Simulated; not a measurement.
Np37+, configuration [Kr] 4d10 4f10 (the NIST ground configuration).

Method: non-relativistic Kohn-Sham, LB94 model potential, spin-polarised, spherical densities, point nucleus; open shells are filled with parallel spins first (spin-orbit coupling, left out, can overturn this in heavy ions); relativity is left out, which matters for an element this heavy; computed with a radial shooting solver on a logarithmic mesh with Libxc functionals.

Energy parts (hartree):
part                   energy
kinetic            25639.6037
electron-nucleus  -58020.0063
Hartree             7153.3500
(The LB94 potential has no energy functional, so no total or exchange-correlation energy is given.)

Orbitals (lengths in bohr, moments of r in powers of bohr; <r^-3> diverges for s and p1/2):
orbital  occ.  eigenvalue (hartree)  <1/r>  <r^-3>
1s up       1             -3832.810  92.48       -
1s down     1             -3832.811  92.48       -
2s up       1             -706.4798  21.95       -
2s down     1             -706.4903  21.95       -
2p up       3             -685.7119  22.01   29240
2p down     3             -685.7195  22.01   29240
3s up       1             -213.9002  8.681       -
3s down     1             -213.8225  8.687       -
3p up       3             -203.6938  8.651    6681
3p down     3             -203.6314  8.656    6689
3d up       5             -184.6046  8.602    1218
3d down     5             -184.5760  8.605    1219
4s up       1             -86.30357  4.051       -
4s down     1             -86.05859  4.044       -
4p up       3             -81.54357  3.991    1857
4p down     3             -81.29593  3.984    1849
4d up       5             -72.72405  3.872   318.4
4d down     5             -72.47038  3.867   317.4
4f up       7             -60.75636  3.690   86.20
4f down     3             -60.51000  3.690   86.32
5s up       0             -46.66829  2.244       -
5s down     0             -46.57005  2.241       -
5p up       0             -44.47466  2.200   702.2
5p down     0             -44.37855  2.197   699.8

The highest occupied level is 4f down at -1646.6 eV. Spin moment in Bohr magnetons: 4. The density falls to 0.001 e/bohr^3 at r = 1.03 bohr. For comparison, the ionisation energy in NIST's Atomic Spectra Database is 1590 eV (theoretical). In exact Kohn-Sham theory the highest level is minus the ionisation energy; the functional's error, spin-orbit coupling or QED terms that a run lacks, the filling of open shells and the uncertainty of a tabulated value can all part the two. The electron density at the nucleus is 5.803e+05 e/bohr^3. The spin density at the nucleus is -1.404 e/bohr^3 (1s 0.029, 2s 0.434, 3s -9.300, 4s 7.434).

Timing: the calculation behind this took 0.36 s on one thread (processor not recorded).
